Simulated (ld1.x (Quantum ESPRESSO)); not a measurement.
Building the RRKJ potential for Lu (Z = 71) (BLYP, scalar-relativistic).

ld1.x (Quantum ESPRESSO) 7.5 input, shortened:

```
&input
   title='Lu', zed=71., rel=1, dft='BLYP', iswitch=3,
   config='[Xe] 4f14 5d1 6s1.75 6p0'
 /
 &inputp
   pseudotype=2, tm=.false., rho0=0.005, lloc=-1, rcloc=1.00,
   nlcc=.false.
 /
4
6S  1  0   1.75   0.00  3.25  3.25  0.0
5P  2  1   6.00   0.00  2.20  2.20  0.0
5D  3  2   1.00   0.00  3.10  3.10  0.0
4F  4  3  14.00   0.00  1.05  1.05  0.0
 &test
   configts(1)='4f14 5p6 5d1 6s1.75 6p0'
 /
```

All-electron outer shells of the reference configuration (BLYP, scalar-relativistic, ld1.x):

```csv
shell,level (eV),outermost node (bohr),outermost maximum (bohr)
4d,-193.14,0.23,0.48
5s,-62.38,0.57,1.04
5p,-32.98,0.61,1.19
4f,-10.91,–,0.47
6s,-5.87,1.41,3.00
5d,-3.05,0.68,1.84
6p,-2.31,1.73,4.21
```

What the tests gave:

```
Cutoffs needed      : 300 Ry and over 300 Ry (the cutoffs (Ry, on a coarse ladder) from which the occupation-weighted sum of valence levels, in a spherical-Bessel basis at the reference potential, stays within 10 and 1 mRy of its value at 400 Ry)
Ghost test          : ghost states, extra bound levels that the all-electron valence spectrum of the same l lacks: s at -328.5 eV, s at -43.5 eV; a true bound ghost makes a file unfit for plane-wave use (spherical-Bessel basis up to 400 Ry, 20 bohr box)
Configuration tests : no test is counted, since the test run did not reproduce the reference configuration
```

Generation and tests took about 5.6 s on one core of a shared server CPU.
